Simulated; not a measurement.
Ionisation ladder of radium, from Ra to Ra11+. Each ion is in the ground configuration listed by NIST, and IE = E(next ion) - E(this ion). Method: scalar-relativistic Kohn-Sham, r2SCAN, spin-polarised, spherical densities, finite nucleus; open shells are filled with parallel spins first (spin-orbit coupling, left out, can overturn this in heavy ions); meta-GGA in the generalised Kohn-Sham scheme; Fermi nuclear charge, rms radius 5.7211 fm; computed with a radial shooting solver on a logarithmic mesh with Libxc functionals.

\begin{tabular}{lrrrrrrrr}
species & configuration & E (hartree) & IE, Delta-SCF (eV) & -e(HOMO) (eV) & HOMO & IE, NIST (eV) & kind & error (eV) \\ \hline
Ra & [Rn] 7s2 & -24965.9348 & 5.001 & 3.325 & 7s & 5.278 & exp. & -0.278 \\
Ra+ & [Rn] 7s1 & -24965.7510 & 9.974 & 8.061 & 7s up & 10.147 & exp. & -0.173 \\
Ra2+ & [Rn] & -24965.3845 & 33.950 & 29.107 & 6p & 31 & theory & +2.950 \\
Ra3+ & [Hg] 6p5 & -24964.1368 & 43.821 & 38.877 & 6p down & 41 & theory & +2.821 \\
Ra4+ & [Hg] 6p4 & -24962.5264 & 53.701 & 48.816 & 6p down & 53 & theory & +0.801 \\
Ra5+ & [Hg] 6p3 & -24960.5530 & 68.696 & 63.112 & 6p up & 64 & theory & +4.696 \\
Ra6+ & [Hg] 6p2 & -24958.0284 & 79.968 & 74.371 & 6p up & 82 & theory & -2.032 \\
Ra7+ & [Hg] 6p1 & -24955.0896 & 91.071 & 85.629 & 6p up & 97 & theory & -5.929 \\
Ra8+ & [Hg] & -24951.7428 & 127.07 & 120.87 & 6s & 124 & theory & +3.1 \\
Ra9+ & [Xe] 4f14 5d10 6s1 & -24947.0732 & 142.47 & 136.15 & 6s up & 140 & theory & +2.5 \\
Ra10+ & [Xe] 4f14 5d10 & -24941.8377 & 209.26 & 198.49 & 5d & 205 & theory & +4.4 \\
Ra11+ & [Xe] 4f14 5d9 & -24934.1477 & 231.29 & 220.33 & 5d down & 227 & theory & +4.3 \\
\end{tabular}

Reference values: NIST Atomic Spectra Database (exp. = measured, semi-emp. = semi-empirical, theory = theoretical value adopted there). Errors are taken from the NIST values before rounding. The ionisation energy per charge of the ion left behind rises most, in proportion, at Ra2+ ([Rn]), from 4.987 to 11.317 eV. Open shells are spherical and high-spin; term and fine-structure splittings are not resolved. Spin-orbit splitting is averaged out at the scalar-relativistic level.

Run times: 13 timed runs behind this took 0.33 to 6.3 s of wall time each (median 0.4 s), on one thread (processor not recorded).
